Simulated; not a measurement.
Consider the ligand exchange at the Si–C bond: `[AlH2][CH2][SiH3]` + `BNC=C` → `BN([SiH3])C=C` + `[CH3][AlH2]`.

Calculated with an electronic-structure code (gas phase, PBE0-D4/def2-TZVP geometries, no zero-point term in ΔE). CCSD(T)/CBS adds triple-zeta CCSD(T) − MP2 to the extrapolated MP2 energy (def2 sets, frozen cores). This one scheme is used for every species. DFT in def2-TZVPP. HSE06 is defined as in plane-wave codes. One conformer a species, not always the lowest.

| level | ΔE (kcal/mol) | difference from CCSD(T)/CBS |
| --- | --- | --- |
| LDA (SPW92) | -3.2 | 2.0 |
| BLYP-D4 | -4.7 | 0.5 |
| r2SCAN-D4 | -3.4 | 1.8 |
| r2SCAN0-D4 | -3.7 | 1.5 |
| HSE06-D4 | -2.9 | 2.3 |
| CAM-B3LYP-D4 | -4.9 | 0.3 |
| ωB97M-V | -4.6 | 0.6 |
| revPBE | -0.9 | 4.3 |
| PBE0 | -2.3 | 2.9 |
| r2SCANh | -3.3 | 1.9 |
| BHLYP | -4.2 | 1.0 |
| HF/def2-SVP | -3.2 | 2.0 |
| MP2/def2-SVP | -3.9 | 1.3 |
| SCS-MP2/def2-TZVPP | -5.8 | -0.6 |
| CCSD(T)/def2-TZVPP | -5.2 | 0.0 |
| CCSD/CBS(def2) | -5.0 | 0.2 |
| CCSD(T)/CBS | -5.2 | 0 |

Largest T1 diagnostic among the species: 0.013.

Leaving LDA and LC-ωPBE aside and taking each functional with its dispersion term where it has one, the values, not all of them listed here, spread over 2.6 kcal/mol, from BHLYP-D4 to PBE-D4. LDA lies −1.4 kcal/mol from PBE without D4. At CCSD(T), def2-SVP lies +1.7 kcal/mol from the extrapolated value and def2-TZVPP +0.0 kcal/mol. From BLYP to BHLYP (50 % exact exchange), in def2-TZVPP and without D4, ΔE moves by −1.5 kcal/mol.

CCSD(T)/CBS has its own doubt, a few kJ/mol and more with outer-core shells, so smaller differences from it don't rank the levels.

Wall-clock times of runs on species here (7 to 13 atoms): BLYP-D4/def2-TZVPP single point (4 runs), 1.1 to 2.8 s each on 2 to 4 threads, plus one NVIDIA H100 GPU for one of the runs; PBE0-D4/def2-TZVP vibrational analysis (4 runs), 36 to 81 s each on 2 to 4 threads, plus one NVIDIA H100 GPU for one of the runs. They ran on various AMD EPYC and Intel Xeon processors (where recorded). Some hosts and some GPUs were shared, and the program was a development build.
